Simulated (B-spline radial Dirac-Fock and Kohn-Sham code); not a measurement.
## Auger decay of the N3 hole in Md⁴⁺

System: Md⁴⁺, configuration [Rn] 5f11.

Input file task.json (cfg lists n, l and occupation; rrms is the nuclear radius in fm):

```json
{"items": [{
  "Z": 101,
  "q": 4,
  "cfg": [[1, 0, 2], [2, 0, 2], [2, 1, 6], [3, 0, 2], [3, 1, 6], [3, 2, 10], [4, 0, 2], [4, 1, 6], [4, 2, 10], [4, 3, 14], [5, 0, 2], [5, 1, 6], [5, 2, 10], [5, 3, 11], [6, 0, 2], [6, 1, 6]],
  "A": 258,
  "rrms": 5.8921,
  "do": ["binding", "quiet", "decay"],
  "holes": ["K", "L1", "L2", "L3", "M1", "M2", "M3", "M4", "M5", "N1", "N2", "N3", "N4", "N5", "N6", "N7"]
}]}
```

Run with: `python xray_run.py task.json out`

Method: independent-particle rates on relativistic LDA orbitals of the hole state (multipoles up to L = 3, Coulomb Auger matrix elements, transition energies from Dirac-Fock). Computed with a radial atomic solver. Kinetic energies are configuration averages from the vacuum level; the two-hole energies are estimated from single-hole states.

| transition | kinetic energy (eV) | width (meV) | share (%) |
| --- | --- | --- | --- |
| N3-N5O3 | 18.25 | 1430 | 14.8 |
| N3-N4O4 | 77.75 | 216 | 2.2 |
| N3-N4O5 | 92.99 | 313 | 3.2 |
| N3-N5O4 | 147.3 | 1330 | 13.8 |
| N3-N5O5 | 163.7 | 1580 | 16.3 |
| N3-N4P3 | 232.9 | 72.2 | 0.7 |
| N3-N6O1 | – | 121 | 1.3 |
| N3-N5P1 | 252.5 | 262 | 2.7 |
| N3-N7O1 | – | 285 | 3.0 |
| N3-N5P2 | 282.8 | 247 | 2.6 |
| N3-N5P3 | 303.1 | 213 | 2.2 |
| N3-N5O6 | 308.0 | 185 | 1.9 |
| N3-N5O7 | 310.6 | 228 | 2.4 |
| N3-N7O2 | – | 201 | 2.1 |
| N3-N6O3 | – | 554 | 5.7 |
| N3-N7O3 | – | 671 | 7.0 |
| N3-N6O5 | – | 81.0 | 0.8 |
| N3-N7O5 | – | 114 | 1.2 |
| N3-N7P3 | – | 72.3 | 0.7 |
| N3-N7O7 | – | 77.1 | 0.8 |
| N3-O3O3 | 774.5 | 78.5 | 0.8 |
| N3-O3O4 | 903.2 | 99.1 | 1.0 |
| N3-O3O5 | 920.3 | 131 | 1.4 |
| N3-O3O7 | 1064.7 | 83.3 | 0.9 |

A dash stands for an energy that rests on an unreliable hole state.

Coster-Kronig rates are the weakest part of this model and often come out 1.5 to 2.5 times too large. The listed channels hold 90 % of the non-radiative rate. Summed by principal shells, of 9.65 eV in all: NNO 79.8 %, NNP 11.4 %, NOO 7.0 %, NOP 1.1 %, NNN 0.6 %.
